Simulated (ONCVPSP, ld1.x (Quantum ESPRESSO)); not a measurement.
Hardness and transferability of assorted potentials

Generated with ld1.x 7.5 (TM, RRKJ, ultrasoft, PAW), atompaw 4.2 or ONCVPSP 4.0.1. The cutoff is in Ry: for ld1.x and atompaw files where the sum of valence levels is converged to 10 mRy in a Bessel basis, for ONCV files where the hardest occupied wave has 1 mHa per electron of residual kinetic energy. The error is the largest all-electron minus pseudo excitation energy over each file’s own four to seven test configurations (ionisations up to +4, promotions, holes and added fractions of an electron), all of which were solved. The labels leave out finer settings (local radius, basis sizes, second energies), which also bear on the numbers. Spin-polarised tests are not counted. The rows are a selection from randomly drawn settings: files with unsolved tests, undetermined cutoffs or missed reference levels are left out.

A true bound ghost makes a file unfit for plane-wave use even where its test errors are small: the radial tests pick states by their node count and pass the ghost by.

| element | potential | cutoff (Ry) | largest error (meV) | bound ghosts |
| --- | --- | --- | --- | --- |
| Cl | TM, LDA (PZ), fully relativistic, rc 0.95/1.00/1.05 (spd), local s, core correction no, reference 3s2 3p5 | 140 | +160 | none |
| Ge | ultrasoft, PBEsol, scalar-relativistic, rc 1.65/2.20/1.10 (spd), local smoothed, core correction no, reference 3d10 4s1.5 4p2.5 | 140 | +49 | s |
| As | ONCV, Wu-Cohen, scalar-relativistic, rc 1.70/1.50/1.90 (spd), local smoothed, core correction yes, reference 4s2 4p2, qcut 3.5/5.9/5.9, projectors 3/2/1 | 73 | -49 | none |
| Zr | ONCV, LDA (Perdew-Zunger), scalar-relativistic, rc 1.85/1.90/3.05 (spd), local smoothed, core correction no, reference 4s2 4p6 4d2.5 5s1.5, qcut 8.6/8.5/6.1, projectors 2/2/3 | 37 | +44 | none |
| Ba | ONCV, PBEsol, fully relativistic, rc 2.15/2.65/2.50 (spd), local smoothed, core correction yes, reference 5s2 5p6 6s1.75 6p0.25, qcut 4.6/5.2/3.8, projectors 3/3/2 | 17 | -6.4 | none |
| Au | ONCV, PBE, fully relativistic, rc 1.30/1.50/1.40 (spd), local smoothed, core correction no, reference 5s2 5p6 5d10 6p1, qcut 6.6/8.6/7.2, projectors 3/2/2 | 123 | -3.3 | none |

**Question.** Fill in the row for Ba: ONCV, LDA (Perdew-Wang 92), scalar-relativistic, rc 2.40/2.10/2.15 (spd), local smoothed, core correction yes, reference 5s2 5p6 6s1, qcut 4.3/4.2/4.5, projectors 2/1/1.

**Answer.** cutoff 15 Ry, largest error +14 meV, bound ghosts: none.

**Question.** Fill in the row for Fr: ONCV, PBE, scalar-relativistic, rc 3.05/2.65/3.30 (spd), local smoothed, core correction yes, reference 6s2 6p6 7s1, qcut 3/6/3.4, projectors 2/2/2.

**Answer.** cutoff 19 Ry, largest error -78 meV, bound ghosts: none.

**Question.** Fill in the row for Fe: ONCV, LDA (Perdew-Zunger), non-relativistic, rc 1.20/1.20/1.20 (spd), local smoothed, core correction yes, reference 3s2 3p6 3d6 4s1, qcut 12.1/8.9/15, projectors 2/1/2.

**Answer.** cutoff 151 Ry, largest error +6.4 meV, bound ghosts: none.

Run times: 9 timed runs behind this needed 1.9 to 12 s of wall time each (median 4.7 s), on one thread (processor not recorded).
